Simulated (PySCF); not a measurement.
Isomers of C5H15AlO. Method used: PBE0-D3(BJ)/def2-SVP geometry optimisation, gas phase in PySCF 2.14.0. One conformer each; no zero-point energy, no entropy. No frequencies were run at this level. Point groups hold within 0.08 Å.

Problem. Rank from lowest to highest electronic energy at this level (kcal/mol).
A. `[CH3:1][CH2:2][CH2:3][CH2:4][O+:5]([CH3:6])[AlH3-:7]` with C1–C2–C3–C4 180°, C2–C3–C4–O5 -177°, C3–C4–O5–C6 -79°
B. `[CH3:1][CH:2]([CH3:3])[CH2:4][O+:5]([CH3:6])[AlH3-:7]` with C1–C2–C4–O5 57°, C2–C4–O5–C6 -111°

Solution. B (0.0), A (1.1).

Neighbours under 2.5 kcal/mol apart (CC(C)C[O+](C)[AlH3-] and CCCC[O+](C)[AlH3-]) can change places with a better method, another conformer or zero-point energy.

```json
{"SMILES": "CC(C)C[O+](C)[AlH3-]", "E (Eh)": "-516.49361", "E rel (kcal/mol)": "0.0", "dipole (D)": "5.34", "point group": "C1", "A, B, C (MHz)": "2893, 1234, 1101"}
{"SMILES": "CCCC[O+](C)[AlH3-]", "E (Eh)": "-516.49180", "E rel (kcal/mol)": "1.1", "dipole (D)": "5.58", "point group": "C1", "A, B, C (MHz)": "3677, 863.5, 768.3"}
```

Problem. How do the relative energies change in single points at CAM-B3LYP/pcSseg-1 (no added dispersion term) on the same geometries?

Solution. 
| SMILES | PBE0-D3(BJ)/def2-SVP (kcal/mol) | CAM-B3LYP/pcSseg-1 (kcal/mol) | shift |
| --- | --- | --- | --- |
| CC(C)C[O+](C)[AlH3-] | 0.0 | 0.0 | 0.0 |
| CCCC[O+](C)[AlH3-] | 1.1 | 0.4 | -0.7 |

Each column counts from its own lowest isomer. The order is unchanged; the largest shift is 0.7 kcal/mol.

Problem. As an exercise, what shares would exp(−E/RT) give at 1000 K from these electronic energies alone (no entropy, no degeneracies)?

Solution. RT = 1.987 kcal/mol: CC(C)C[O+](C)[AlH3-] 63.9 %, CCCC[O+](C)[AlH3-] 36.1 %.

Wall times with 22 atoms in the input: CAM-B3LYP/pcSseg-1 NMR shielding (2 runs), 49 to 51 s each; PBE0-D3(BJ)/def2-SVP geometry optimisation (2 runs), 3 to 8.1 min each. They ran on one thread of Arm Neoverse V1. This isn't a like-for-like benchmark. The hosts were shared with other jobs, which can slow a run.
